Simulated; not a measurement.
Species: the radium ion Ra+. Configuration: [Rn] 5f0.5 7s0.5 (fractional occupations, a model configuration). Calculated with a radial shooting solver on a logarithmic mesh with Libxc functionals: scalar-relativistic Kohn-Sham, PBE, spin-unpolarised, spherical densities, point nucleus.

Normalised radial functions P(r) = r R(r), r in bohr:

```
   r/bohr * 5d, o 7s, + 5f (the largest magnitude, 0.999, reaches the edge; | marks zero, & curves that meet)
 0.002979                             &o
 0.004891                             &o
 0.008097                             &o
   0.0133                             &
  0.02183                            o+*
  0.03585                           o +   *
  0.05888                            o+        *
  0.09746                             |+o         *
     0.16                             |&  +
   0.2628             *            o  |    +
   0.4316                         *   | &
   0.7087                       +     |  o                       *
    1.173                 +    o      |                        *
    1.927                 +          o|      *
    3.164                   +         |*            o
    5.195                     +       *           o
    8.531                       +     *  o
    14.12                           + &
```

5d: eigenvalue -74.305 eV, 2 radial nodes at r = 0.166, 0.461 bohr, <r> = 0.996 bohr, 90 % of the charge inside 1.46 bohr. 7s: eigenvalue -7.654 eV, 6 radial nodes at r = 0.0166, 0.0677, 0.174, 0.384, 0.835, 1.99 bohr, <r> = 4.34 bohr, 90 % of the charge inside 6.26 bohr. 5f: eigenvalue -2.180 eV, 1 radial node at r = 0.489 bohr, <r> = 4.49 bohr, 90 % of the charge inside 8.85 bohr.

Run time: the calculation behind this took 0.26 s (wall time) on one thread (processor not recorded).
